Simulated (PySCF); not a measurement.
Simulated absorption spectrum

Compound: Cu(AsH3)(vinyl), C2H6AsCu (singlet state).
Bonds: Cu1–As2, Cu1–C6, C6–C7. Hydrogens: H3, H4, H5 on As2; H8 on C6; H9, H10 on C7.

Computed with PySCF 2.14.0, density-fitted response routines, TDDFT B3LYP/def2-SVPD, vertical, gas phase, core orbitals frozen in the response. Geometry: PBE0-D3(BJ)/def2-SVP; no solvent, vibrations or thermal averaging. The B3LYP/def2-SVPD calculation is non-relativistic and has no spin–orbit coupling, an omission that weighs most on arsenic.

Broadening: Gaussians 0.3 eV wide at half height, area fixed by f = 4.319×10⁻⁹ ∫ε dν̃. The cross-section is σ = 3.8235×10⁻²¹ ε cm², given in Mb (10⁻¹⁸ cm²). The width is an assumption, not a result. The curve ends short of the highest state used, and states not computed would add to its high-energy end.

| λ (nm) | σ (Mb) |
| --- | --- |
| 254.7 | 1.00 |
| 259.6 | 4.63 |
| 264.6 | 16.77 |
| 269.5 | 36.17 |
| 274.5 | 49.98 |
| 279.4 | 45.91 |
| 284.3 | 30.04 |
| 289.3 | 15.24 |
| 294.2 | 7.55 |
| 299.1 | 4.67 |
| 304.1 | 4.24 |
| 309.0 | 5.60 |
| 314.0 | 8.39 |
| 318.9 | 11.14 |
| 323.8 | 12.27 |
| 328.8 | 11.07 |
| 333.7 | 8.31 |
| 338.6 | 5.26 |
| 343.6 | 2.81 |
| 348.5 | 1.32 |
| 353.5 | 0.53 |
| 358.4 | 0.19 |
| 363.3 | 0.06 |
| 368.3 | 0.02 |

(1) Where are the band maxima, and which computed states make them?

(2) Coming from long wavelengths, where does ε first pass 100 L mol⁻¹ cm⁻¹?

(3) On this curve, what absorbance would a 10⁻⁵ mol/L sample give at 365 nm over a 1 cm path?

Results:

(1) 324 nm (3.83 eV), ε about 3200, made up of S1 (53%) and S2 (46%); 276 nm (4.50 eV), ε about 13000, made up of S5 (98%) (ε in L mol⁻¹ cm⁻¹; maxima over ε = 5, shares over 10%). The states used: S1 3.82 eV (f 0.019); S2 3.84 eV (f 0.017); S3 4.18 eV (f 0.0086); S4 4.23 eV (f 0.0004); S5 4.50 eV (f 0.144); S6 4.54 eV (f 0.0030); S7 4.98 eV (f 0.0001); S8 4.98 eV (f 0.0001); S9 5.09 eV (f 0.0016); S10 5.10 eV (f 0.0015); S11 5.13 eV (f 0.0001); S12 5.34 eV (f 0.0071); S13 5.35 eV (f 0.067); S14 5.47 eV (f 0.0000).

(2) At about 355 nm (3.49 eV), 0.32 eV below S1.

(3) 365 nm is 3.397 eV, where ε is about 11 L mol⁻¹ cm⁻¹, so A = ε c l ≈ 0.00011 (Beer–Lambert, with the gas-phase spectrum and the assumed width).

All these states lie below the vertical ionisation energy of 7.91 eV (ΔSCF).

Time: 55 s of wall time (grids of density and orbitals included); peak memory 0.78 GiB. Hardware: one thread of an Arm Neoverse V2, no GPU, shared host with 32 logical CPUs at a one-minute load of 12.
